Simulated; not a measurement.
Q: All-electron atom: Rf IX in [Rn] 5f10. Calculated with a radial shooting solver on a logarithmic mesh with Libxc functionals: Dirac Kohn-Sham, PBE, spin-unpolarised, spherical densities, point nucleus; open shells fill j = l - 1/2 first. Some entries of the table are withheld. Estimate them.

| orbital | occ. | eigenvalue (eV) | <r> (bohr) | r(max) (bohr) |
|---|---|---|---|---|
| 1s1/2 | 2 | -157913.4 | 0.01119 | 0.006307 |
| 2s1/2 | 2 | -31083.80 | 0.04609 | (1) |
| 2p1/2 | 2 | -30059.91 | 0.03659 | 0.02710 |
| 2p3/2 | 4 | -22849.87 | 0.04864 | 0.03777 |
| 3s1/2 | 2 | -8236.687 | 0.1211 | 0.1130 |
| 3p1/2 | 2 | -7777.833 | 0.1129 | 0.1038 |
| 3p3/2 | 4 | -6063.596 | 0.1344 | 0.1247 |
| 3d3/2 | 4 | (2) | 0.1151 | 0.09489 |
| 3d5/2 | 6 | (3) | 0.1211 | 0.1002 |
| 4s1/2 | 2 | -2339.022 | 0.2606 | 0.2504 |
| 4p1/2 | 2 | -2126.450 | 0.2574 | 0.2456 |
| 4p3/2 | 4 | -1652.654 | 0.2976 | 0.2845 |
| 4d3/2 | 4 | -1331.189 | 0.2903 | 0.2708 |
| 4d5/2 | 6 | -1249.482 | 0.3015 | 0.2812 |
| 4f5/2 | 6 | -826.2385 | 0.2824 | (4) |
| 4f7/2 | 8 | -803.0048 | 0.2877 | (5) |
| 5s1/2 | 2 | -651.7631 | 0.5237 | 0.5051 |
| 5p1/2 | 2 | -562.2531 | (6) | 0.5139 |
| 5p3/2 | 4 | -434.1576 | (7) | 0.5892 |
| 5d3/2 | 4 | -305.9982 | 0.6648 | 0.6170 |
| 5d5/2 | 6 | -286.9931 | 0.6904 | 0.6394 |
| 6s1/2 | 2 | -191.9980 | 1.080 | 1.019 |
| 6p1/2 | 2 | (8) | 1.158 | 1.081 |
| 5f5/2 | 6 | -140.1012 | 0.8413 | 0.7166 |
| 5f7/2 | 4 | -136.5490 | 0.8584 | 0.7298 |
| 6p3/2 | 4 | (9) | 1.339 | 1.251 |

A: 
(1) 2s1/2 r(max) (bohr): 0.03963
(2) 3d3/2 eigenvalue (eV): -5386.621
(3) 3d5/2 eigenvalue (eV): -5069.317
(4) 4f5/2 r(max) (bohr): 0.2328
(5) 4f7/2 r(max) (bohr): 0.2373
(6) 5p1/2 <r> (bohr): 0.5373
(7) 5p3/2 <r> (bohr): 0.6185
(8) 6p1/2 eigenvalue (eV): -161.5234
(9) 6p3/2 eigenvalue (eV): -134.4067

Run time: the run behind this took 0.27 s (wall time) on one thread (processor not recorded).
